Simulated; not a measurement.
All-electron atom: Bk46+ in [Kr] 4d10 4f5.

Calculated with a radial shooting solver on a logarithmic mesh with Libxc functionals: Dirac Kohn-Sham, PBE, spin-unpolarised, spherical densities, point nucleus; open shells fill j = l - 1/2 first.

Energy parts (hartree):
| part | energy |
|---|---|
| total | -30893.8955 |
| kinetic | 39504.7043 |
| electron-nucleus | -77229.7068 |
| Hartree | 7276.3772 |
| exchange-correlation | -445.2702 |

Orbitals (lengths in bohr, moments of r in powers of bohr):
orbital  occ.  eigenvalue (hartree)       <r^4>
1s1/2       2             -4925.928   1.462e-07
2s1/2       2             -998.8750  0.00001929
2p1/2       2             -966.9507  0.00001087
2p3/2       4             -783.0270  0.00002257
3s1/2       2             -310.3810   0.0006711
3p1/2       2             -296.0916   0.0005634
3p3/2       4             -252.6469   0.0009466
3d3/2       4             -230.8952   0.0005871
3d5/2       6             -222.3506   0.0006778
4s1/2       2             -129.5503     0.01130
4p1/2       2             -123.0676     0.01107
4p3/2       4             -110.0051     0.01669
4d3/2       4             -100.0705     0.01550
4d5/2       6             -97.56759     0.01719
4f5/2       5             -85.21857     0.01283
4f7/2       0             -84.46389     0.01342
5s1/2       0             -69.78731      0.1092
5p1/2       0             -66.76089      0.1139
5p3/2       0             -61.66934      0.1555

The highest occupied level is 4f5/2 at -2318.9 eV. The density falls to 0.001 e/bohr^3 at r = 0.90 bohr. For comparison, the ionisation energy in NIST's Atomic Spectra Database is 2320 eV (theoretical). In exact Kohn-Sham theory the highest level is minus the ionisation energy, but local and semilocal functionals leave it too shallow, through self-interaction and a potential that decays too fast; potentials with the right tail come closer. Summed over all electrons, <r^2> = 2.690 bohr^2, which gives a Langevin (diamagnetic) susceptibility term of -2.13 x 10^-6 cm^3/mol.

Run on one thread of a shared host, so times are rough (Arm Neoverse V2): 0.12 s of CPU time, 0.12 s wall, 14 iterations on 2476 mesh points.

Beside tabulated values, note that spin-unpolarised runs miss the spin-polarisation part of the exchange energy of open shells.
